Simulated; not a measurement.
The same hydrogenolysis along the group F, Cl, Br, I.

Program: an electronic-structure code. Geometries: PBE0-D4/def2-TZVP. ΔE: electronic, gas phase. CCSD(T)/CBS is the MP2 limit (def2-TZVPP, def2-QZVPP) plus CCSD(T) − MP2 in def2-TZVPP, frozen cores. This one scheme is used for every species. def2 core potentials past Kr. For Br, I outer-core shells are correlated without core-valence functions, which leaves a few kJ/mol of doubt a bond. Scalar relativity is left out up to krypton.

Task: Order these by ΔE at CCSD(T)/CBS, lowest first. (Estimate.)
A. `Brc1cccs1` + H₂ → `c1ccsc1` + HBr
B. `Fc1cccs1` + H₂ → `c1ccsc1` + H–F
C. `Clc1cccs1` + H₂ → `c1ccsc1` + HCl
D. `Ic1cccs1` + H₂ → `c1ccsc1` + HI

Result: B (-128.5 kJ/mol), C (-92.9 kJ/mol), A (-84.2 kJ/mol), D (-66.5 kJ/mol).

Largest T1 diagnostic: 0.013, for `Fc1cccs1`.

Wall-clock times of runs on species here: PBE0-D4/def2-TZVP vibrational analysis (10 runs), 0.15 s to 4.5 min each. They ran on 2 to 4 threads of various AMD EPYC, Arm Neoverse and Intel Xeon processors (where recorded), plus one NVIDIA H100 GPU for one of the runs. Some shared hosts and GPUs; development build.
